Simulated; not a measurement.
## A basis-limit estimate, worked out

An elementary step of CH₄BF₂N, singlet (CH₄BF₂N ([CH3][NH][B]([F])[F]) → CH₃BFN ([CH3][N][B][F]) + HF; bonds formed: F2–H5; bonds broken: B1–F2, N3–H5). “Start” is the structure reached by relaxing down from the saddle towards the reactants; PBE0-D4/def2-TZVP structures. The saddle:

B1  (-0.803, -0.798, 0.627)
F2  (-1.524, -1.639, -0.917)
N3  (-0.041, -0.050, -0.094)
C4  (0.945, 0.980, -0.036)
H5  (-0.825, -0.923, -1.104)
F6  (-1.406, -1.366, 1.620)
H7  (1.186, 1.271, 0.990)
H8  (1.869, 0.652, -0.519)
H9  (0.600, 1.871, -0.567)
(Å)

Basis: def2-TZVPP and def2-QZVPP; cores frozen in the correlated methods.

Energies in eV:

| quantity | saddle | start |
| --- | --- | --- |
| Hartree–Fock, triple zeta (X = 3) | -8663.25316 | -8667.45469 |
| Hartree–Fock, quadruple zeta (X = 4) | -8663.65389 | -8667.85199 |
| MP2 correlation, X = 3 | -27.10528 | -26.47601 |
| MP2 correlation, X = 4 | -29.32708 | -28.68700 |
| CCSD(T) correlation, X = 3 | -28.51837 | -27.96737 |

(1) Work out the barrier at the basis limit: extrapolate Hartree–Fock as E(X) = E∞ + A exp(−7.88 √X) and the MP2 correlation as E(X) = E∞ + B X^−2.97 (the exponents that Neese and Valeev fitted for def2-TZVPP and QZVPP), then add CCSD(T) − MP2 in triple zeta.

No T1 diagnostic of these runs exceeds 0.014.

Answers

(1) Each step is linear, so take the differences first (saddle − start): Hartree–Fock 4.20153 (X = 3) and 4.19810 (X = 4); MP2 correlation -0.62927 and -0.64008; CCSD(T) correlation -0.55100.
Two points give E∞ = E(4) + w [E(4) − E(3)], with w = 1/(exp(7.88 (2 − √3)) − 1) = 0.1377 for Hartree–Fock and w = 1/((4/3)^2.97 − 1) = 0.7407 for the correlation.
Hartree–Fock: 4.19810 + 0.1377 × (-0.00343) = 4.1976 eV.
MP2 correlation: -0.64008 + 0.7407 × (-0.01081) = -0.6481 eV.
CCSD(T) − MP2: -0.55100 − (-0.62927) = 0.0783 eV.
Sum: 4.1976 + (-0.6481) + 0.0783 = 3.6278 eV, or 83.66 kcal/mol. Plain CCSD(T) in triple zeta gives 3.6505 eV, so the larger basis shifts the result by -0.0227 eV.

Labels in which every atom is bracketed show which atoms are joined, not bond orders.

For scale, one of the runs: CCSD(T)/def2-TZVPP, 211 basis functions, launched by `dft run in.yaml --threads 4 --pin off --events-out ev --progress --plain --max-ram 9574MiB`. The run took 94 s on 4 CPU threads of an Intel Xeon (shared host), with 3.3 GiB of host memory at its peak.
